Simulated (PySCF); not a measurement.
A survey of ³³S NMR shifts

Computational details: geometry from GFN2-xTB, shieldings: GIAO PBE0/pcSseg-1, in PySCF 2.14 (gas phase, non-relativistic, fast rotation and ring inversion assumed for equivalent nuclei, one conformer).

Shieldings were converted by a linear fit to measured shifts: ³³S (scatter 33.3 ppm rms vs sulfate, solution or neat liquid). Occasional misses reach two or three times the rms, and more in compound classes unlike the fitted ones.

Q: Give the ³³S shifts of `CC1(C)CN[SiH2]S[SiH2]1`, `C=C([SiH2]OC(C)=S)C(C)=S`, `C#C[C@](F)(CC)[SiH2]S`.

A: 
```tsv
compound	environment	δ (ppm)
CC1(C)CN[SiH2]S[SiH2]1	sulfur bonded to 2 Si, in a 6-membered ring	-607
[CH2:1]=[C:2]([SiH2:3][O:4][C:5]([CH3:6])=[S:7])[C:8]([CH3:9])=[S:10]	S10: thione sulfur	614
[CH2:1]=[C:2]([SiH2:3][O:4][C:5]([CH3:6])=[S:7])[C:8]([CH3:9])=[S:10]	S7: thione sulfur	167
C#C[C@](F)(CC)[SiH2]S	sulfur bonded to Si, H	-556
```

Q: Order these by ³³S shift, lowest first.
A. CS[Si@@H]1NCC[Si@@H]1C
B. CC1(C)CN[Si@H]1S[SiH3]
C. C=C[Si@@H](CC)S[SiH2]N

A: C (-597 ppm, sulfur bonded to 2 Si), B (-550 ppm, sulfur bonded to 2 Si), A (-453 ppm, sulfur bonded to C, Si).

Timing: 6 timed runs behind this (PBE0/pcSseg-1 NMR shielding; inputs of 17 to 21 atoms) took 73 s to 2.5 min of wall time each (median 79 s), on one thread of Arm Neoverse N1 or Intel Xeon at 2.5 GHz. The hosts were shared, so the times are rough.
